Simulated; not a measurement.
`C[B](C)[ZnH]` + `O[SiH2]F` → `F[SiH2][O][ZnH]` + `CBC` at 700 K and 1 bar (cleavage of the Zn–B bond).

Calculated with an electronic-structure code (gas phase, PBE0-D4/def2-TZVP geometries, no zero-point term in ΔE). CBS: MP2 limit from def2 TZ/QZ plus the TZ coupled-cluster correction, frozen cores. Scalar relativity is left out up to krypton. Each species was taken in one conformer, which may not be the lowest.

| species | CCSD(T)/CBS energy (Eh) | H − E (kJ/mol) | S (J/(mol·K)) |
| --- | --- | --- | --- |
| `C[B](C)[ZnH]` | -1883.46486 | 293.3 | 477.6 |
| `O[SiH2]F` | -465.96250 | 137.3 | 346.2 |
| `F[SiH2][O][ZnH]` | -2244.35972 | 143.8 | 432.2 |
| `CBC` | -105.11307 | 282.8 | 377.9 |

H − E and S are ideal-gas, rigid-rotor, harmonic terms from PBE0-D4/def2-TZVP, for one conformer and one mirror image of each species. 1 Eh = 2625.50 kJ/mol, R = 8.31446 J/(mol·K).

Task: By hand: ΔE, ΔH, ΔS and ΔG.

Result: ΔE = (-2244.35972) + (-105.11307) − (-1883.46486) − (-465.96250) = -0.04543 Eh = -119.3 kJ/mol. Δ(H − E) = 143.8 + 282.8 − 293.3 − 137.3 = -4.0, so ΔH = -123.3 kJ/mol. ΔS = 432.2 + 377.9 − 477.6 − 346.2 = -13.7 J/(mol·K). ΔG = -123.3 − 700 × (-13.7)/1000 = -113.7 kJ/mol.

Task: By hand: the equilibrium constant, and the temperature at which ΔG would vanish if ΔH and ΔS stayed fixed.

Result: log₁₀ K = −ΔG/(RT ln 10) = 8.5. ΔG = 0 at ΔH/ΔS = 9000 K, far beyond where these terms or the molecules hold.

The number of gas molecules stays the same, so ΔS is small and ΔH decides. A doubt of 5 kJ/mol in ΔE shifts log₁₀ K by 0.4 here. Other conformers and mirror images would add mixing entropy, several J/(mol·K) or more a flexible species. Modes under 60 cm⁻¹, often nearly free rotors, make the harmonic entropy too high. These are equilibria of isolated gas molecules and say nothing of rates. Largest T1 diagnostic: 0.015 (customary marks: 0.02 for closed shells, 0.045 for open ones).

Wall-clock times of runs on species here (6 to 11 atoms): PBE0-D4/def2-TZVP relaxation (4 runs), 12 to 41 s each; PBE0-D4/def2-TZVP vibrational analysis (4 runs), 38 s to 2.2 min each. They ran on 2 to 4 threads of AMD EPYC 9B14 or Arm Neoverse V2 (where recorded). Some hosts were shared with other jobs. The program was a development build.
